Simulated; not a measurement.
Reaction (formal exchange of groups at the Si–N bond): `CN([SiH3])B[SiH3]` + `[AlH2][O][SiH2][AlH2]` → `[AlH2][SiH2][O][AlH][SiH3]` + `CNB[SiH3]`

Isolated molecules relaxed with PBE0-D4/def2-TZVP; ΔE leaves out vibrations. CBS: MP2 limit from def2 TZ/QZ plus the TZ coupled-cluster correction, frozen cores. Each species was taken in one conformer, which may not be the lowest. Close contacts that the SMILES don't draw, and that count in the energies: H···Al 1.82 Å in `[AlH2][SiH2][O][AlH][SiH3]`.

`CN([SiH3])B[SiH3]`:

Z-matrix (Å, degrees):
```
C
N 1 1.461
H 1 1.090 2 109.7
H 1 1.095 2 111.0 3 -120.0
H 1 1.095 2 111.0 3 120.0
Si 2 1.753 1 114.6 3 -179.4
B 2 1.397 1 121.4 3 0.6
H 6 1.487 2 109.2 1 -58.7
H 6 1.479 2 109.3 1 -179.7
H 6 1.487 2 109.2 1 59.3
Si 7 2.029 2 124.9 1 179.9
H 7 1.204 2 116.7 1 -0.1
H 11 1.493 7 112.6 2 -60.5
H 11 1.490 7 110.1 2 179.9
H 11 1.493 7 112.6 2 60.4
```

`[AlH2][O][SiH2][AlH2]`:

```xyz
10

Al    0.960   -2.248    0.686
O     0.386   -0.930   -0.184
Si   -0.162    0.352   -1.037
Al   -0.919    2.179    0.435
H     2.485   -2.258    1.098
H    -0.059   -3.399    1.049
H    -1.274   -0.091   -1.936
H     0.918    0.832   -1.955
H    -1.486    3.536   -0.173
H    -0.850    2.026    2.019
```

`[AlH2][SiH2][O][AlH][SiH3]`:

```xyz
13

Al    1.413    0.307   -0.398
Si    0.620   -1.774    0.669
O    -0.797   -1.880   -0.166
Al   -1.225   -0.428   -1.007
Si   -0.907    1.517    0.534
H     2.700    1.128   -0.812
H     0.353    0.104   -1.741
H     1.495   -2.949    0.391
H     0.400   -1.731    2.143
H    -2.298   -0.387   -2.161
H    -1.046    1.438    2.012
H    -1.345    2.867    0.081
H     0.638    1.789    0.455
```

`CNB[SiH3]`:

```xyz
12

C    -0.146   -0.797    1.973
N     0.268   -0.324    0.671
B    -0.539    0.219   -0.313
Si    0.252    0.818   -2.066
H     0.086   -1.858    2.103
H    -1.222   -0.663    2.073
H     0.349   -0.240    2.775
H     1.260   -0.419    0.505
H    -1.712    0.315   -0.076
H    -0.346    0.087   -3.220
H     0.021    2.272   -2.308
H     1.729    0.590   -2.115
```

```json
{"level": "CCSD(T)/def2-TZVPP", "ΔE (kJ/mol)": "-28.9"}
{"level": "HF/def2-QZVPP", "ΔE (kJ/mol)": "40.7"}
```

Question: What does CCSD(T)/CBS give? (An estimate is asked.)

Answer: the program gave: -31.1 kJ/mol. The listed levels differ from it by 2.2, 71.8 kJ/mol.

Largest T1 diagnostic among the species: 0.015.

From PBE to PBE0 (25 % exact exchange), in def2-TZVPP and without D4, ΔE moves by +9.7 kJ/mol. In def2-TZVPP, CCSD(T) changes the Hartree–Fock value by −67.8 kJ/mol (the triples alone add −10.5 kJ/mol) and MP2 changes it by −59.3 kJ/mol.

CCSD(T)/CBS has its own doubt, a few kJ/mol and more with outer-core shells, so smaller differences from it don't rank the levels.

Wall-clock times of runs on species here (10 to 15 atoms): PBE0-D4/def2-TZVPP single point (4 runs), 1.6 to 7 s each; MP2/def2-QZVPP single point (4 runs), 13 to 46 s each; PBE0-D4/def2-TZVP relaxation (4 runs), 13 to 71 s each; PBE0-D4/def2-TZVP vibrational analysis (3 runs), 2.8 to 5 min each; CCSD(T)/def2-TZVPP single point (4 runs), 3.8 to 15 min each. They ran on 2 to 4 threads of various AMD EPYC and Arm Neoverse processors (where recorded). Some hosts were shared, so the times are rough. The program was a development build.
